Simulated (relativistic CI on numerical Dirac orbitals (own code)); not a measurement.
## Hyperfine structure of Th⁵²⁺, mass number 229

Method of calculation: Dirac-Coulomb-Breit CI, orbitals from a KLI potential per configuration, a model potential for QED, unscaled Slater integrals (own radial code, finite nucleus).

CI space (outside the closed core [Ar] 3d10): 4s2 4p6 4d2, 4s2 4p6 4d 4f, 4s2 4p5 4d3, 4s2 4p5 4d2 4f, 4s 4p6 4d3, 4s 4p6 4d2 4f, 4s2 4p6 4f 5s, 4s2 4p6 4d 5s, 4s2 4p6 4d 5p, 4s2 4p6 4f2, 4s2 4p5 4f3, 4s 4p6 4f3, 4s2 4p6 4f 5p, 4s2 4p5 4f2 5p, 4s 4p6 4f2 5p. Double excitations out of closed p, d and f shells are left out; levels of such configurations are missing from the list, as are those of other unlisted configurations, and high levels can miss mixing partners.

Nuclear spin I = 5/2, μ = 0.46 μN, Q = 3.11 b (tables of Stone and Pyykkö). The electronic factors are computed for point nuclear moments, without core polarisation or the Bohr-Weisskopf and QED corrections.

```tsv
Level	E (eV)	A (MHz)	B (MHz)
4s2 4p6 4d2 3F_2	0.000	11770	6260
4s2 4p6 4d2 3F_3	51.457	6575	51800
4s2 4p6 4d2 3P_1	58.779	-880.4	59600
4s2 4p6 4d2 1G_4	58.926	7109	289000
4s2 4p6 4d2 3F_4	107.240	4538	146000
```

Levels with J = 0, under 50 % of one LS term, or S terms without an open s electron are left out. Small factors come from cancelling terms and can be off by tens of per cent or more.

At this charge energies of transitions that change n are usually good to better than 1 %, and those within a shell (Δn = 0) to a few per cent.

Problem. Give the hyperfine levels of 4s2 4p6 4d2 3F_2 relative to its centre of gravity.

Solution. With K = F(F + 1) − I(I + 1) − J(J + 1), E = AK/2 + B[¾K(K + 1) − I(I + 1)J(J + 1)]/[2I(2I − 1)J(2J − 1)]: F = 1/2: -77980, F = 3/2: -63140, F = 5/2: -36860, F = 7/2: 3223, F = 9/2: 60390 MHz.

LS names give the leading component of a level, which can be under half, so a name can repeat, a term be missing and a line seem to break the LS rules.

Time and hardware: the calculation behind this needed 1.2 s on one thread of Intel Xeon Platinum 8488C (Sapphire Rapids). The host was shared, so the time is rough.
